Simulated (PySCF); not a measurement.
# NMR parameters of InMe2(trop)

InMe2(trop), C9H11InO2, point group C1.

Cartesian coordinates in Å; atom numbers follow the order of the lines, from 1:
```xyz
23

In    1.745    0.055    1.608
C     0.880    0.066    3.575
H    -0.057    0.640    3.546
H     1.552    0.511    4.322
H     0.650   -0.967    3.875
C     3.672    0.061    0.660
H     3.665   -0.673   -0.159
H     4.481   -0.187    1.361
H     3.862    1.058    0.235
O     0.448    1.323    0.365
C    -0.392    0.735   -0.389
C    -1.256    1.523   -1.181
C    -2.255    1.178   -2.083
C    -2.706   -0.078   -2.481
C    -2.225   -1.307   -2.034
C    -1.220   -1.591   -1.119
C    -0.376   -0.751   -0.358
O     0.474   -1.289    0.422
H    -1.081    2.592   -1.032
H    -2.760    2.030   -2.549
H    -3.515   -0.102   -3.214
H    -2.709   -2.189   -2.466
H    -1.019   -2.649   -0.926
```

GIAO calculations in PySCF 2.14 on the PBE0-D3(BJ)/def2-SVP structure: isolated species, scalar relativity only through the core potential, equivalent atoms averaged; basis pcSseg-1 (def2-TZVP on In).

Task: Give the isotropic shieldings (ppm) with KT2, PBE0.

Result: 
| atoms | environment | KT2 | PBE0 |
| --- | --- | --- | --- |
| O10/O18 | oxygen bonded to C, In | 15.3 | 17.0 |
| C11/C17 | carbon bonded to 2 C, O | 13.5 | 1.1 |
| C13/C15 | carbon bonded to 2 C, H | 52.4 | 39.9 |
| C14 | carbon bonded to 2 C, H | 62.9 | 55.1 |
| C12/C16 | carbon bonded to 2 C, H | 63.3 | 54.3 |
| C2/C6 | carbon bonded to In, 3 H | 189.1 | 193.2 |
| H19/H23 | hydrogen on a carbon bonded to 2 C | 24.10 | 23.86 |
| H20/H22 | hydrogen on a carbon bonded to 2 C | 24.24 | 23.87 |
| H21 | hydrogen on a carbon bonded to 2 C | 24.60 | 24.37 |
| H3/H4/H5/H7/H8/H9 | hydrogen on a carbon bonded to In | 31.10 | 31.29 |
| HOMO–LUMO gap (eV) | – | 2.80 | 4.37 |

Task: And the chemical shifts, against references computed in the same way?

Result: 
```tsv
atoms	nucleus, reference	KT2	PBE0
O10/O18	¹⁷O, H2O	315.4	317.5
C11/C17	¹³C, TMS	169.7	183.3
C13/C15	¹³C, TMS	130.8	144.5
C14	¹³C, TMS	120.4	129.3
C12/C16	¹³C, TMS	119.9	130.1
C2/C6	¹³C, TMS	-5.9	-8.8
H19/H23	¹H, TMS	7.08	7.41
H20/H22	¹H, TMS	6.94	7.40
H21	¹H, TMS	6.58	6.90
H3/H4/H5/H7/H8/H9	¹H, TMS	0.07	-0.02
```

Task: Which part of the shielding of O10/O18 depends on the functional?

Result: Diamagnetic: KT2 405, PBE0 405 ppm; paramagnetic: KT2 -390, PBE0 -388 ppm. The diamagnetic part, set mainly by inner electrons, hardly moves; the paramagnetic part goes with low-lying magnetically allowed excitations and carries the spread.

In is described by an effective core potential, so it has no shielding of its own here; spin–orbit effects on the atoms bonded to it, which can be large, are absent, and the values of these neighbours are rough. Unscaled 17O shifts of doubly bonded oxygen tend to come out too high, by tens of ppm or more. Experimental scales use liquid or dissolved standards, which lie at an offset from isolated H2O (liquid H2O: subtract about 36 ppm).

Wall time of the runs with 23 atoms in the input: KT2/pcSseg-1 In:def2-TZVP NMR shielding, 42 s; PBE0/pcSseg-1 In:def2-TZVP NMR shielding, 43 s. They ran on 2 threads of AMD EPYC 9R45. This isn't a like-for-like benchmark. The hosts were shared with other jobs.
